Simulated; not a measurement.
Ac II, 88 electrons, occupied as [Rn] 7s2.

Method: Dirac Kohn-Sham, BLYP, spin-unpolarised, spherical densities, point nucleus; computed with a radial shooting solver on a logarithmic mesh with Libxc functionals.

Energy parts (eV):
| part | energy |
|---|---|
| total | -701703.91 |
| kinetic | 846445.10 |
| electron-nucleus | -1798844.43 |
| Hartree | 262984.06 |
| exchange-correlation | -12288.64 |

Orbitals (lengths in bohr, moments of r in powers of bohr):
orbital  occ.  eigenvalue (eV)      <r^2>       <r^4>
1s1/2       2        -106907.0  0.0002867   2.327e-07
2s1/2       2        -19719.74   0.004250  0.00003213
2p1/2       2        -18991.00   0.002950  0.00001858
2p3/2       4        -15738.75   0.004120  0.00003334
3s1/2       2        -4921.065    0.02749    0.001147
3p1/2       2        -4591.105    0.02479   0.0009796
3p3/2       4        -3848.464    0.03097    0.001502
3d3/2       4        -3321.157    0.02335   0.0009600
3d5/2       6        -3168.031    0.02500    0.001087
4s1/2       2        -1227.261     0.1287     0.02378
4p1/2       2        -1080.369     0.1290     0.02448
4p3/2       4        -890.1079     0.1576     0.03632
4d3/2       4        -654.7427     0.1587     0.03910
4d5/2       6        -619.4973     0.1680     0.04371
4f5/2       6        -311.0393     0.1666     0.05060
4f7/2       8        -302.1633     0.1714     0.05349
5s1/2       2        -268.3908     0.5710      0.4593
5p1/2       2        -213.1545     0.6282      0.5669
5p3/2       4        -170.4201     0.7701      0.8531
5d3/2       4         -90.1411      1.016       1.580
5d5/2       6         -83.9655      1.081       1.791
6s1/2       2         -47.1780      2.852       11.68
6p1/2       2         -31.8068      3.634       19.58
6p3/2       4         -24.9665      4.631       32.01
7s1/2       2          -9.1326      17.36       437.0
6d3/2       0          -8.3183      10.79       195.0
6d5/2       0          -7.8313      11.69       228.6
7p1/2       0          -6.0703      25.54       959.0
7p3/2       0          -5.2112      31.54        1452

The highest occupied level is 7s1/2 at -9.133 eV. The density falls to 0.001 e/bohr^3 at r = 5.15 bohr. Summed over all electrons, <r^2> = 87.91 bohr^2, which gives a Langevin (diamagnetic) susceptibility term of -69.6 x 10^-6 cm^3/mol. For comparison, the ionisation energy in NIST's Atomic Spectra Database is 11.75 eV (semi-empirical). In exact Kohn-Sham theory the highest level is minus the ionisation energy, but local and semilocal functionals leave it too shallow, through self-interaction and a potential that decays too fast; potentials with the right tail come closer.

The run behind this took 0.23 s of wall time on one thread (processor not recorded).
